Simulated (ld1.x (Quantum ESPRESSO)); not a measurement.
selenium (Se): excitation energies, all-electron against PAW

selenium (Se), PAW, made with ld1.x (Quantum ESPRESSO) 7.5 (PBE, scalar-relativistic). Core [Ne] 3s2, reference 3p6 3d10 4s1.5 4p4.5. Waves: 4s (bound): rcut 1.15, rcutus 1.30 bohr; 4s channel at 0.65 Ry: rcut 1.15, rcutus 1.30 bohr; 3p (bound): rcut 0.90, rcutus 1.10 bohr; 4p (bound): rcut 0.90, rcutus 1.10 bohr; 3d (bound): rcut 0.75, rcutus 0.85 bohr; 3d channel at -3.15 Ry: rcut 0.75, rcutus 0.85 bohr. Local part: all-electron potential smoothed inside 0.75 bohr (lloc = -1). Core correction: a·sin(br)/r model core inside 0.55 bohr. Augmentation charge: BESSEL, radius 0.80 bohr.

Energies are relative to the spin-unpolarised reference configuration 3p6 3d10 4s1.5 4p4.5; without spin polarisation the order of configurations can differ from experiment. The frozen-core shift is the all-electron ΔE with the core orbitals held at their reference shape minus the fully relaxed ΔE.

Its overlap operator is not positive definite in a basis up to 400 Ry (lowest eigenvalue p -1.32), so the file is unfit for use: the generalised eigenproblem breaks down once the basis is large enough, and its test numbers describe a broken file.

```csv
valence configuration,charge,ΔE all-electron (eV),error AE − PS (meV),frozen-core shift (meV)
3p6 3d10 4s2 4p4,0,-5.414,-0.7,-0.2
3p6 3d10 4s2 4p3,+1,5.430,+0.1,+0.7
3p6 3d10 4s2 4p2,+2,25.779,+4.6,+2.4
3p6 3d10 4s2 4p1,+3,56.647,+7.4,+5.4
3p6 3d10 4s1 4p5,0,5.467,-1.6,+0.2
3p6 3d9 4s2 4p4,+1,58.677,-757,+57
3p5 3d10 4s2 4p4,+1,158.928,-362,+113
```

Levels in the configuration 3p6 3d10 4s2 4p2:

```tsv
level	all-electron (eV)	pseudo (eV)
3p	-175.723	-175.605
3d	-75.815	-75.700
4s	-37.635	-37.618
4p	-25.464	-25.454
```

A variational frozen-core shift is positive and of second order in the change. This column holds negative values, so the frozen-core run of ld1.x carries numerical noise or an error of first order here, and the column gives no more than the rough size of the effect.

Note: ghost state, extra bound levels that the all-electron valence spectrum of the same l lacks: s at -257.8 eV (p not tested). A true bound ghost makes a file unfit for plane-wave use.

Run time: the calculation behind this needed 4 s of wall time on one thread (processor not recorded).
